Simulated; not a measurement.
C3H8N, charge -1, singlet, at a GFN2-xTB geometry (a state made from the parent by changing its charge) (a gas-phase anion, which may not be bound at this level). Base run: HF/6-31G.

The program was given this input:
Input:
```yaml
crystal:
  periodic: [false, false, false]
  atoms:
    - {symbol: C, position_ang: [-1.06514247, 0.87482569, 0.43475673]}
    - {symbol: C, position_ang: [-0.05631395, -0.08634724, -0.35637564]}
    - {symbol: C, position_ang: [1.36727898, 0.35345142, 0.03385904]}
    - {symbol: N, position_ang: [-0.19281555, -1.43681428, -0.14850170]}
    - {symbol: H, position_ang: [-0.87820380, 1.93179625, 0.21920061]}
    - {symbol: H, position_ang: [-0.95925455, 0.70554949, 1.50642648]}
    - {symbol: H, position_ang: [-2.09123350, 0.63863292, 0.15005314]}
    - {symbol: H, position_ang: [-0.20006760, 0.30094421, -1.46976841]}
    - {symbol: H, position_ang: [1.52370475, 1.42090237, -0.14504011]}
    - {symbol: H, position_ang: [1.53379266, 0.13923126, 1.08826481]}
    - {symbol: H, position_ang: [2.09321071, -0.21361486, -0.54565673]}
    - {symbol: H, position_ang: [-1.14717516, -1.71732097, -0.43740874]}
basis:
  gaussian:
    orbitals: 6-31G
hamiltonian:
  xc: hf
total_charge: -1
```

The bond that is stretched is that between atoms 10 and 3. A test that says stable can miss a lower solution.

Each row names what was changed in the base input (with any setting that the change needs).

```csv
change,ΔE vs base (mEh),<S^2>,stability test says
base,0.000,0.000,minimum (restricted orbitals)
spin_polarized = on; lower_state_search = off,0.000,0.000,undecided (no full test)
spin_polarized = on; lower_state_search = standard,0.000,0.000,minimum
bond × 1.25,30.085,0.000,minimum (restricted orbitals)
spin_polarized = on; lower_state_search = off; bond × 1.25,30.085,0.000,undecided (no full test)
spin_polarized = on; lower_state_search = standard; bond × 1.25,30.085,0.000,minimum
bond × 1.5,79.629,0.000,minimum (restricted orbitals)
spin_polarized = on; lower_state_search = off; bond × 1.5,79.629,0.000,undecided (no full test)
spin_polarized = on; lower_state_search = standard; bond × 1.5,79.629,0.000,minimum
bond × 1.8,135.2,0.000,minimum (restricted orbitals)
spin_polarized = on; lower_state_search = off; bond × 1.8,135.2,0.000,undecided (no full test)
spin_polarized = on; lower_state_search = standard; bond × 1.8,119.2,0.577,minimum
bond × 2.2,193.1,0.000,minimum (restricted orbitals)
spin_polarized = on; lower_state_search = off; bond × 2.2,193.1,0.000,undecided (no full test)
spin_polarized = on; lower_state_search = standard; bond × 2.2,135.9,0.881,minimum
bond × 3.0,263.1,0.000,minimum (restricted orbitals)
spin_polarized = on; lower_state_search = off; bond × 3.0,263.1,0.000,undecided (no full test)
spin_polarized = on; lower_state_search = standard; bond × 3.0,142.0,0.999,minimum
```

A gas-phase anion may not be bound at this level; its values then depend on the basis.

Where a bond breaks into two radicals, a solution with restricted orbitals usually stops being the lowest and lies too high; an unrestricted one lies lower at the price of spin contamination, which <S^2> shows.
